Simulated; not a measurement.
# Nudged elastic band run: AlFH5NO2

The input (input.yaml):

```yaml
crystal:
  periodic: [false, false, false]
  atoms:
    - { symbol: Al, position_ang: [-0.083474, 0.34285, 0.0468] }
    - { symbol: "N", position_ang: [0.000238, 0.215537, 2.068295] }
    - { symbol: H, position_ang: [-0.689115, -0.429995, 2.412442] }
    - { symbol: H, position_ang: [0.913182, -0.123936, 2.318748] }
    - { symbol: O, position_ang: [1.508012, -0.239119, -0.220296] }
    - { symbol: H, position_ang: [1.818416, -0.538517, -1.059355] }
    - { symbol: O, position_ang: [-1.419831, -0.654971, -0.360272] }
    - { symbol: H, position_ang: [-2.17104, -0.307693, -0.814408] }
    - { symbol: F, position_ang: [-0.358308, 1.968266, -0.158247] }
    - { symbol: H, position_ang: [-0.14488, 1.105478, 2.512092] }
basis:
  gaussian: { orbitals: "6-31G*" }
hamiltonian:
  xc: hf
neb:
  order_check: false
  images: 9
  f_tol: 0.03
  max_iterations: 60
  final_atoms:
    - { symbol: Al, position_ang: [-0.12404706, 0.34252891, 0.04818768] }
    - { symbol: "N", position_ang: [-0.01533711, 0.21565527, 2.06855396] }
    - { symbol: H, position_ang: [-0.86814308, -0.20657926, 2.39410119] }
    - { symbol: H, position_ang: [0.75719945, -0.36312367, 2.34872689] }
    - { symbol: O, position_ang: [1.2869996, -0.47617696, -0.48581956] }
    - { symbol: H, position_ang: [1.94998431, -0.03551441, -0.99326713] }
    - { symbol: O, position_ang: [-1.64211618, -0.44621971, -0.08153341] }
    - { symbol: H, position_ang: [-1.97411474, -0.79783567, -0.89163028] }
    - { symbol: F, position_ang: [-0.08230301, 1.98934379, -0.16547982] }
    - { symbol: H, position_ang: [0.08507782, 1.1158217, 2.50395949] }
  initial_path:
    images:
      - { positions_ang: [[-0.083474, 0.34285, 0.0468], [0.000238, 0.215537, 2.068295], [-0.689115, -0.429995, 2.412442], [0.913182, -0.123936, 2.318748], [1.508012, -0.239119, -0.220296], [1.818416, -0.538517, -1.059355], [-1.419831, -0.654971, -0.360272], [-2.17104, -0.307693, -0.814408], [-0.358308, 1.968266, -0.158247], [-0.14488, 1.105478, 2.512092]] }
      - { positions_ang: [[-0.06736158, 0.27900299, 0.03653611], [0.0024963, 0.16176156, 2.10746195], [-0.7231374, -0.41433495, 2.48792715], [0.90835151, -0.05733292, 2.41455061], [1.51297206, -0.17728324, -0.35688676], [1.82304355, -0.60537816, -1.0659222], [-1.44585685, -0.51647404, -0.46516359], [-2.14673914, -0.41037467, -0.79193658], [-0.34008049, 1.94871963, 0.01093958], [-0.15048795, 1.12959381, 2.36829274]] }
      - { positions_ang: [[-0.05124917, 0.21515598, 0.02627221], [0.0047546, 0.10798613, 2.14662891], [-0.75715979, -0.3986749, 2.56341229], [0.90352101, 0.00927015, 2.51035322], [1.51793213, -0.11544749, -0.49347752], [1.8276711, -0.67223932, -1.0724894], [-1.47188271, -0.37797709, -0.57005518], [-2.12243828, -0.51305635, -0.76946516], [-0.32185299, 1.92917327, 0.18012616], [-0.1560959, 1.15370963, 2.22449347]] }
      - { positions_ang: [[-0.03513675, 0.15130897, 0.01600832], [0.00701289, 0.05421069, 2.18579586], [-0.79118219, -0.38301485, 2.63889744], [0.89869052, 0.07587323, 2.60615583], [1.52289219, -0.05361173, -0.63006828], [1.83229864, -0.73910049, -1.0790566], [-1.49790856, -0.23948013, -0.67494678], [-2.09813741, -0.61573802, -0.74699373], [-0.30362548, 1.9096269, 0.34931274], [-0.16170385, 1.17782544, 2.08069421]] }
      - { positions_ang: [[-0.01902434, 0.08746196, 0.00574442], [0.00927119, 0.00043525, 2.22496281], [-0.82520459, -0.3673548, 2.71438258], [0.89386002, 0.14247631, 2.70195843], [1.52785225, 0.00822403, -0.76665903], [1.83692619, -0.80596165, -1.0856238], [-1.52393441, -0.10098318, -0.77983837], [-2.07383655, -0.7184197, -0.72452231], [-0.28539798, 1.89008053, 0.51849932], [-0.1673118, 1.20194125, 1.93689495]] }
      - { positions_ang: [[-0.00291192, 0.02361495, -0.00451947], [0.01152949, -0.05334019, 2.26412976], [-0.85922698, -0.35169475, 2.78986773], [0.88902953, 0.20907939, 2.79776104], [1.53281232, 0.07005978, -0.90324979], [1.84155374, -0.87282281, -1.092191], [-1.54996026, 0.03751378, -0.88472996], [-2.04953569, -0.82110137, -0.70205089], [-0.26717047, 1.87053417, 0.6876859], [-0.17291974, 1.22605706, 1.79309568]] }
      - { positions_ang: [[-0.02713895, 0.08739774, 0.00602196], [0.00615617, 0.00045891, 2.2250146], [-0.8610102, -0.32267165, 2.71071442], [0.86266351, 0.09463878, 2.70795421], [1.48364977, -0.03918757, -0.81976375], [1.86323986, -0.70536113, -1.07240622], [-1.56839145, -0.05923292, -0.72409065], [-2.0344515, -0.81644823, -0.73996677], [-0.23019698, 1.89429609, 0.51705275], [-0.12132023, 1.20400999, 1.93526844]] }
      - { positions_ang: [[-0.05136598, 0.15118053, 0.01656339], [0.00078285, 0.054258, 2.18589944], [-0.86279342, -0.29364856, 2.63156111], [0.8362975, -0.01980184, 2.61814738], [1.43448723, -0.14843491, -0.7362777], [1.88492597, -0.53789945, -1.05262145], [-1.58682263, -0.15597962, -0.56345134], [-2.01936731, -0.81179509, -0.77788265], [-0.19322349, 1.91805802, 0.34641961], [-0.06972072, 1.18196292, 2.07744121]] }
      - { positions_ang: [[-0.07559301, 0.21496333, 0.02710482], [-0.00459047, 0.10805709, 2.14678428], [-0.86457664, -0.26462546, 2.5524078], [0.80993148, -0.13424245, 2.52834055], [1.38532469, -0.25768226, -0.65279165], [1.90661209, -0.37043777, -1.03283668], [-1.60525381, -0.25272632, -0.40281203], [-2.00428312, -0.80714195, -0.81579852], [-0.15625, 1.94181994, 0.17578646], [-0.0181212, 1.15991585, 2.21961397]] }
      - { positions_ang: [[-0.09982004, 0.27874612, 0.03764625], [-0.00996379, 0.16185618, 2.10766912], [-0.86635986, -0.23560236, 2.47325449], [0.78356547, -0.24868306, 2.43853372], [1.33616214, -0.36692961, -0.56930561], [1.9282982, -0.20297609, -1.01305191], [-1.623685, -0.34947301, -0.24217272], [-1.98919893, -0.80248881, -0.8537144], [-0.11927651, 1.96558187, 0.00515332], [0.03347831, 1.13786878, 2.36178673]] }
      - { positions_ang: [[-0.12404706, 0.34252891, 0.04818768], [-0.01533711, 0.21565527, 2.06855396], [-0.86814308, -0.20657926, 2.39410119], [0.75719945, -0.36312367, 2.34872689], [1.2869996, -0.47617696, -0.48581956], [1.94998431, -0.03551441, -0.99326713], [-1.64211618, -0.44621971, -0.08153341], [-1.97411474, -0.79783567, -0.89163028], [-0.08230301, 1.98934379, -0.16547982], [0.08507782, 1.1158217, 2.50395949]] }
```

Launched with:

```bash
$ dft run input.yaml --threads 1 --pin off --max-ram 2048MiB --backend cpu --events-out ev --progress --plain --runs-dir out
```

Output, in part (warnings, iteration lines, the closing report on the highest movable image, with atoms numbered from 0):

```
NEB end point (image 0): max|allowed force component| = 1.032e-2 eV/Å (the criterion of neb.relax_end_points is 1.000e-2)
NEB end point (image 10): max|allowed force component| = 5.612e-3 eV/Å (the criterion of neb.relax_end_points is 1.000e-2)
NEB iter   1: max|band force component| = 4.200e1 eV/Å  barrier→ = 6.9750 eV  barrier← = 6.9749 eV  Δτ_max = 0.2000 Å  (366 SCF iters)
NEB iter   2: max|band force component| = 3.105e0 eV/Å  barrier→ = 2.2931 eV  barrier← = 2.2931 eV  Δτ_max = 0.2000 Å  (279 SCF iters)
NEB iter   3: max|band force component| = 3.824e0 eV/Å  barrier→ = 1.6675 eV  barrier← = 1.6675 eV  Δτ_max = 0.1014 Å  (285 SCF iters)
NEB iter   4: max|band force component| = 2.087e0 eV/Å  barrier→ = 1.1027 eV  barrier← = 1.1026 eV  Δτ_max = 0.0998 Å  (280 SCF iters)
NEB iter   5: max|band force component| = 1.655e0 eV/Å  barrier→ = 0.7630 eV  barrier← = 0.7629 eV  Δτ_max = 0.1995 Å  (281 SCF iters)
NEB iter   6: max|band force component| = 2.439e0 eV/Å  barrier→ = 0.4383 eV  barrier← = 0.4383 eV  Δτ_max = 0.0999 Å  (276 SCF iters)
NEB iter   7: max|band force component| = 1.002e0 eV/Å  barrier→ = 0.3080 eV  barrier← = 0.3079 eV  Δτ_max = 0.2000 Å  (281 SCF iters)
NEB iter   8: max|band force component| = 5.673e-1 eV/Å  barrier→ = 0.2067 eV  barrier← = 0.2066 eV  Δτ_max = 0.1880 Å  (280 SCF iters)
NEB iter   9: max|band force component| = 9.535e-1 eV/Å  barrier→ = 0.2365 eV  barrier← = 0.2364 eV  Δτ_max = 0.1002 Å  (280 SCF iters)
NEB iter  10: max|band force component| = 2.143e0 eV/Å  barrier→ = 0.2338 eV  barrier← = 0.2337 eV  Δτ_max = 0.0502 Å  (283 SCF iters)
NEB iter  11: max|band force component| = 4.120e-1 eV/Å  barrier→ = 0.2228 eV  barrier← = 0.2227 eV  CI = image 3  Δτ_max = 0.0988 Å  (281 SCF iters)
NEB iter  12: max|band force component| = 4.120e-1 eV/Å  barrier→ = 0.2049 eV  barrier← = 0.2049 eV  CI = image 3  Δτ_max = 0.0502 Å  (284 SCF iters)
NEB iter  13: max|band force component| = 2.458e-1 eV/Å  barrier→ = 0.2023 eV  barrier← = 0.2023 eV  CI = image 3  Δτ_max = 0.0503 Å  (289 SCF iters)
NEB iter  14: max|band force component| = 2.409e-1 eV/Å  barrier→ = 0.1961 eV  barrier← = 0.1960 eV  CI = image 3  Δτ_max = 0.0504 Å  (289 SCF iters)
NEB iter  15: max|band force component| = 3.566e-1 eV/Å  barrier→ = 0.1890 eV  barrier← = 0.1890 eV  CI = image 3  Δτ_max = 0.0502 Å  (287 SCF iters)
NEB iter  16: max|band force component| = 4.273e-1 eV/Å  barrier→ = 0.1844 eV  barrier← = 0.1843 eV  CI = image 3  Δτ_max = 0.0500 Å  (288 SCF iters)
NEB iter  17: max|band force component| = 3.596e-1 eV/Å  barrier→ = 0.1824 eV  barrier← = 0.1823 eV  CI = image 3  Δτ_max = 0.0988 Å  (288 SCF iters)
NEB iter  18: max|band force component| = 2.007e-1 eV/Å  barrier→ = 0.1795 eV  barrier← = 0.1794 eV  CI = image 3  Δτ_max = 0.1876 Å  (287 SCF iters)
NEB iter  19: max|band force component| = 4.110e-1 eV/Å  barrier→ = 0.1814 eV  barrier← = 0.1814 eV  CI = image 3  Δτ_max = 0.0921 Å  (279 SCF iters)
NEB iter  20: max|band force component| = 3.117e-1 eV/Å  barrier→ = 0.1815 eV  barrier← = 0.1814 eV  CI = image 3  Δτ_max = 0.0992 Å  (289 SCF iters)
NEB iter  21: max|band force component| = 4.739e-1 eV/Å  barrier→ = 0.1815 eV  barrier← = 0.1814 eV  CI = image 3  Δτ_max = 0.1002 Å  (278 SCF iters)
NEB iter  22: max|band force component| = 3.526e-1 eV/Å  barrier→ = 0.1815 eV  barrier← = 0.1814 eV  CI = image 3  Δτ_max = 0.2000 Å  (266 SCF iters)
NEB iter  23: max|band force component| = 3.255e-1 eV/Å  barrier→ = 0.1814 eV  barrier← = 0.1814 eV  CI = image 3  Δτ_max = 0.1724 Å  (262 SCF iters)
NEB iter  24: max|band force component| = 2.921e-1 eV/Å  barrier→ = 0.1814 eV  barrier← = 0.1814 eV  CI = image 3  Δτ_max = 0.0437 Å  (256 SCF iters)
NEB iter  25: max|band force component| = 1.715e-1 eV/Å  barrier→ = 0.1814 eV  barrier← = 0.1814 eV  CI = image 3  Δτ_max = 0.0757 Å  (258 SCF iters)
NEB iter  26: max|band force component| = 6.454e-2 eV/Å  barrier→ = 0.1814 eV  barrier← = 0.1814 eV  CI = image 3  Δτ_max = 0.0352 Å  (263 SCF iters)
NEB iter  27: max|band force component| = 4.124e-2 eV/Å  barrier→ = 0.1814 eV  barrier← = 0.1814 eV  CI = image 3  Δτ_max = 0.0128 Å  (242 SCF iters)
NEB iter  28: max|band force component| = 1.762e-2 eV/Å  barrier→ = 0.1814 eV  barrier← = 0.1814 eV  CI = image 3  Δτ_max = 0.0000 Å  (515 SCF iters)
Total energy: -14929.46921914 eV, -548.6478742459 hartree
Atom 0 at    -0.067208     0.450715    -0.015233 Å, force     0.000270    -0.000047     0.000239 eV/Å
Atom 1 at    -0.083887     0.186875     2.010552 Å, force     0.000039     0.000055    -0.000409 eV/Å
Atom 2 at    -0.806926    -0.395259     2.393192 Å, force    -0.000051     0.000017     0.000012 eV/Å
Atom 3 at     0.806998    -0.227765     2.228101 Å, force     0.000034    -0.000022     0.000022 eV/Å
Atom 4 at     1.484408    -0.261635    -0.216466 Å, force    -0.000163     0.000126    -0.000117 eV/Å
Atom 5 at     1.843483    -0.481660    -1.060839 Å, force     0.000080    -0.000119     0.000203 eV/Å
Atom 6 at    -1.426911    -0.313527    -0.706610 Å, force    -0.000283    -0.000155    -0.000654 eV/Å
Atom 7 at    -2.125097    -0.816062    -0.327809 Å, force     0.000083     0.000004     0.000441 eV/Å
Atom 8 at    -0.119332     2.109517    -0.015841 Å, force    -0.000026     0.000143     0.000217 eV/Å
Atom 9 at    -0.132328     1.086700     2.456752 Å, force     0.000017    -0.000000     0.000045 eV/Å
Dipole moment:    -0.158721    -0.528799     1.094171 e Å
```

The forces met the threshold. A vibrational analysis at the climbing image gives one clearly imaginary mode, 358i cm⁻¹: a first-order saddle point.

Final band:

| image | path coordinate (Å) | energy (eV) |
| --- | --- | --- |
| 0 | 0.00 | 0.000 |
| 1 | 0.37 | 0.030 |
| 2 | 0.74 | 0.121 |
| 3 | 1.11 | 0.181 |
| 4 | 1.35 | 0.154 |
| 5 | 1.60 | 0.099 |
| 6 | 1.84 | 0.054 |
| 7 | 2.09 | 0.029 |
| 8 | 2.33 | 0.015 |
| 9 | 2.58 | 0.003 |
| 10 | 2.82 | 0.000 |

Run time: 7.6 min on 1 thread of Arm Neoverse V1, with other jobs on the host, peak memory 0.18 GiB.
